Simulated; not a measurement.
Numerical settings for the bohrium ion Bh15+, [Rn] 5f6. Method: scalar-relativistic Kohn-Sham, PBE, spin-polarised, spherical densities, finite nucleus; open shells are filled with parallel spins first (spin-orbit coupling, left out, can overturn this in heavy ions); Fermi nuclear charge, rms radius 5.97 fm (estimated from 0.836 A^(1/3) + 0.57 fm); computed with a radial shooting solver on a logarithmic mesh with Libxc functionals. The defaults (mesh step 0.008 in ln r, mesh end at 40 bohr or more with all orbitals vanishing there, Anderson mixing 0.5 over 9 steps, residual threshold near 1e-9 with the energy settled to 1e-9 hartree or 1e-11 of itself, here a cap of 79 iterations) give E = -41404.689 hartree and 6p at -294.71 eV in 15 iterations. Times are rough (one thread of a shared host). Changes against that run (0 stands for a change within the tolerance of the run):

\begin{tabular}{lrrrrr}
setting & iterations & converged & E (mhartree) & e(6p) (meV) & CPU (s) \\ \hline
mesh step in ln r 0.005 & 15 & yes & 0 & 0 & 0.66 \\
mesh step in ln r 0.05 & 15 & yes & +0.916 & +0.209 & 0.1 \\
mesh step in ln r 0.003 & 15 & yes & 0 & 0 & 1.1 \\
mesh end (bohr) 3 & 15 & yes & +1.51 & +20 & 0.4 \\
mesh end (bohr) 12 & 15 & yes & 0 & 0 & 0.42 \\
residual threshold 1e-05 & 10 & yes & +0.00434 & -0.352 & 0.33 \\
residual threshold 0.001 & 10 & yes & +0.00434 & -0.352 & 0.33 \\
mixing 2.5 & 15 & yes & 0 & 0 & 0.44 \\
linear mixing, mixing 0.5 & 31 & yes & 0 & 0 & 0.73 \\
linear mixing, mixing 0.8 & 23 & yes & 0 & 0 & 0.6 \\
mixing history 3 & 16 & yes & 0 & 0 & 0.43 \\
iteration cap 2 & 2 & no & +4.86e+04 & -1.2e+05 & 0.08 \\
\end{tabular}

Settings that end as converged yet miss the energy by more than 1 mhartree: mesh end (bohr) 3 (+0.00151 hartree). A mesh that ends early acts as a hard wall.

Hardware for the timed runs behind this: one thread of Arm Neoverse N1. The machines were shared with other jobs.
